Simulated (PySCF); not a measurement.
C4H8BN, SMILES CB1C=N[C@H]1C. Atoms are numbered in the order given.

```xyz
14

C      1.9654    -0.4817    -0.5005
B      0.7731     0.0119     0.3935
C      0.3210     1.4181     0.8209
N     -0.8248     1.1235     0.2401
C     -0.7767    -0.3898     0.3583
C     -1.4229    -1.1633    -0.7755
H      1.6317    -0.5629    -1.5585
H      2.8630     0.1657    -0.4699
H      2.2596    -1.5112    -0.2018
H      0.6264     2.4575     1.0382
H     -1.2129    -0.6524     1.3406
H     -1.2988    -2.2535    -0.6161
H     -0.9708    -0.9136    -1.7567
H     -2.5107    -0.9527    -0.8428
```

Geometry: PBE-D3(BJ)/def2-SVP. The structure was generated by enumeration; whether it is a known compound was not checked.

Level of theory: PBE-D3(BJ)/def2-SVP (PySCF).

Frequencies are harmonic and unscaled.

Computed normal modes with their intensities:
| mode | ν (cm⁻¹) | IR (km/mol) | moving atoms (share of kinetic energy) |
|---|---|---|---|
| 1 | 21 | 0.9 | H 97 % |
| 2 | 160 | 3.0 | H 79 %, C 13 % |
| 3 | 177 | 2.3 | C 55 %, H 33 % |
| 4 | 206 | 4.9 | H 39 %, N 30 %, C 25 % |
| 5 | 310 | 2.5 | C 43 %, H 35 %, B 12 %, N 9 % |
| 6 | 365 | 6.4 | H 33 %, C 32 %, N 18 %, B 18 % |
| 7 | 509 | 12.4 | H 37 %, B 29 %, C 20 %, N 14 % |
| 8 | 558 | 4.5 | C 59 %, H 24 %, N 13 % |
| 9 | 699 | 15.7 | C 52 %, H 28 %, N 11 %, B 9 % |
| 10 | 751 | 2.1 | C 46 %, H 28 %, N 24 % |
| 11 | 789 | 2.7 | H 56 %, C 27 %, B 13 % |
| 12 | 814 | 17.2 | H 57 %, C 25 %, B 14 % |
| 13 | 869 | 14.4 | H 69 %, C 25 % |
| 14 | 950 | 25.6 | H 72 %, C 16 %, B 10 % |
| 15 | 1002 | 12.9 | H 47 %, B 30 %, C 20 % |
| 16 | 1031 | 5.6 | H 54 %, C 40 % |
| 17 | 1065 | 18.5 | H 66 %, C 20 %, B 12 % |
| 18 | 1110 | 16.9 | C 44 %, H 37 %, B 16 % |
| 19 | 1182 | 4.5 | H 51 %, C 29 %, B 12 % |
| 20 | 1242 | 12.6 | H 70 %, C 25 % |
| 21 | 1285 | 30.7 | H 68 %, C 24 % |
| 22 | 1330 | 38.6 | H 52 %, C 27 %, B 21 % |
| 23 | 1343 | 26.0 | H 58 %, C 35 % |
| 24 | 1379 | 8.9 | H 88 % |
| 25 | 1385 | 6.2 | H 91 % |
| 26 | 1410 | 14.5 | H 93 % |
| 27 | 1420 | 7.7 | H 95 % |
| 28 | 1486 | 6.4 | C 50 %, N 43 % |
| 29 | 2962 | 1.3 | H 97 % |
| 30 | 2969 | 21.5 | H 97 % |
| 31 | 3036 | 3.7 | H 91 %, C 9 % |
| 32 | 3038 | 1.0 | H 92 %, C 8 % |
| 33 | 3055 | 17.4 | H 91 %, C 9 % |
| 34 | 3067 | 16.8 | H 91 %, C 9 % |
| 35 | 3077 | 12.1 | H 91 %, C 9 % |
| 36 | 3089 | 17.0 | H 91 %, C 9 % |
